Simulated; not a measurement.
Coulomb parameter of the 5f shell of the mendelevium ion Md3+ in the model configuration [Rn] 5f10 6d2, as a second difference U = [E(n + 0.25) + E(n - 0.25) - 2 E(n)] / (0.25)^2 with all orbitals relaxed. "Bare": the charge of the atom changes with n. "Screened": the 6d shell takes up the change at fixed total charge, which measures U(5f,5f) + U(6d,6d) - 2 U(5f,6d). Method: Dirac Kohn-Sham, BLYP, spin-unpolarised, spherical densities, point nucleus; open shells are shared between the two j in proportion to 2j + 1; computed with a radial shooting solver on a logarithmic mesh with Libxc functionals. Estimate both.

Answer. U(bare) = 16.665 eV, U(screened by 6d) = 3.590 eV.

Run times: 5 timed runs behind this needed 0.24 s of wall time each, on one thread of Intel Xeon Platinum 8375C. The hosts were shared with other jobs.
